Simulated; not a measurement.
`C=CSBO` + `C#C` → `C#CBO` + `C=CS`  (formal exchange of groups at a B–S bond)

Computed with an electronic-structure code on PBE0-D4/def2-TZVP structures; ΔE is electronic, products minus reactants. CCSD(T)/CBS is the MP2 limit (def2-TZVPP, def2-QZVPP) plus CCSD(T) − MP2 in def2-TZVPP, frozen cores. This one scheme is used for every species. Functionals use def2-TZVPP. B3LYP here is the variant with VWN-RPA as its local correlation; programs differ in this. One conformer a species, not always the lowest.

`C=CSBO`:

```xyz
10

C    -1.100   -0.858   -0.890
C    -0.454    0.182   -1.402
S     0.745    1.244   -0.678
B     1.072    0.757    1.018
O     0.476   -0.284    1.649
H    -1.812   -1.390   -1.510
H    -0.948   -1.203    0.122
H    -0.644    0.489   -2.427
H     1.885    1.448    1.564
H     0.780   -0.387    2.553
```

`C#C`:

```xyz
4

C     0.381   -0.323    0.330
C    -0.381    0.323   -0.330
H     1.058   -0.898    0.917
H    -1.058    0.898   -0.917
```

`C#CBO`:

Cartesian coordinates in Å:
```
C 1.579 -0.374 -0.820
C 0.464 -0.095 -0.451
B -0.951 0.260 0.003
O -1.291 0.260 1.311
H 2.562 -0.619 -1.151
H -1.802 0.549 -0.782
H -0.561 0.019 1.890
```

`C=CS`:

Z-matrix (Å, degrees):
```
C
C 1 1.327
H 1 1.082 2 120.2
H 1 1.084 2 122.3 3 -180.0
S 2 1.751 1 123.6 3 179.8
H 2 1.084 1 120.9 3 -0.0
H 5 1.340 2 96.7 1 179.1
```

| level | ΔE (kJ/mol) | difference from CCSD(T)/CBS |
| --- | --- | --- |
| PBE-D4 | 17.2 | -2.1 |
| r2SCAN-D4 | 15.8 | -3.5 |
| B3LYP-D4 | 15.7 | -3.6 |
| ωB97X-V | 17.9 | -1.4 |
| ωB97M-V | 17.1 | -2.2 |
| B2PLYP | 14.2 | -5.1 |
| r2SCAN | 14.9 | -4.4 |
| PBE0 | 14.7 | -4.6 |
| B3LYP | 9.7 | -9.6 |
| HF/def2-TZVPP | 7.5 | -11.8 |
| MP2/def2-TZVPP | 20.3 | 1.0 |
| SCS-MP2/def2-TZVPP | 16.3 | -3.0 |
| CCSD/def2-TZVPP | 16.1 | -3.2 |
| SCS-MP2/def2-QZVPP | 16.7 | -2.6 |
| MP2/CBS(def2) | 21.4 | 2.1 |
| CCSD/CBS(def2) | 17.2 | -2.1 |
| CCSD(T)/CBS | 19.3 | 0 |

Largest T1 diagnostic among the species: 0.015.

In def2-TZVPP, CCSD(T) changes the Hartree–Fock value by +10.8 kJ/mol (the triples alone add +2.2 kJ/mol) and MP2 changes it by +12.8 kJ/mol. The D4 term adds +5.9 kJ/mol with B3LYP and +3.2 kJ/mol with PBE0; it sums over pairs of atoms, weighted by their polarisabilities, and B3LYP, whose exchange is more repulsive, gets the larger term.

CCSD(T)/CBS has its own doubt, a few kJ/mol and more with outer-core shells, so smaller differences from it don't rank the levels.

Wall times of runs on species here (4 to 10 atoms): PBE-D4/def2-TZVPP single point (4 runs), 0.4 to 2.4 s each; B3LYP-D4/def2-TZVPP single point (4 runs), 0.45 to 4.1 s each; r2SCAN-D4/def2-TZVPP single point (4 runs), 0.65 to 4.7 s each; PBE0-D4/def2-TZVP relaxation (4 runs), 2.4 to 24 s each; CCSD(T)/def2-TZVPP single point (4 runs), 1.1 s to 1.9 min each; CCSD(T)/def2-QZVPP single point (2 runs), 10 s to 5.6 min each. They ran on 2 to 4 threads of various Arm Neoverse and Intel Xeon processors (where recorded). Some hosts were shared, and the program was a development build.
